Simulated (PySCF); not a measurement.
Ligands exchanged one at a time, B CH3-OH. All species are isolated molecules in the gas phase. One relaxed conformer stands for each flexible species; it need not be the lowest. B(OH)3 is here a polar conformer (dipole 3.0 D), not its non-polar C3h minimum. Strings in code marks are SMILES.

The S1–T1 gap (TDA) from two functionals at the same geometries (PBE0-D3(BJ)/def2-TZVP), both in PySCF: PBE-D3(BJ)/def2-TZVP and B3LYP-D3(BJ)/def2-TZVP. B3LYP has the VWN-RPA correlation part, as in Gaussian. Excitations are Tamm–Dancoff values on a coarser integration grid. The basis has no diffuse functions, so Rydberg states are missing or too high.

```tsv
species	B3LYP-D3(BJ)/def2-TZVP (eV)
0 of 3 CH3 replaced by OH (`CB(C)C`)	0.52
1 of 3 CH3 replaced by OH (`OB(C)C` (C–B–O–H torsion 178°))	0.51
2 of 3 CH3 replaced by OH (`OB(C)O` (O–B–O–H torsion 0°, O–B–O–H torsion 180°))	0.27
3 of 3 CH3 replaced by OH	0.25
```

**Question.** What does PBE-D3(BJ)/def2-TZVP give for each?

**Answer.** 
- 0 of 3 CH3 replaced by OH (`CB(C)C`): 0.55
- 1 of 3 CH3 replaced by OH (`OB(C)C` (C–B–O–H torsion 178°)): 0.53
- 2 of 3 CH3 replaced by OH (`OB(C)O` (O–B–O–H torsion 0°, O–B–O–H torsion 180°)): 0.19
- 3 of 3 CH3 replaced by OH: 0.14
Over these rows, PBE minus B3LYP-D3(BJ): mean -0.03 eV, from -0.10 eV to +0.03 eV.
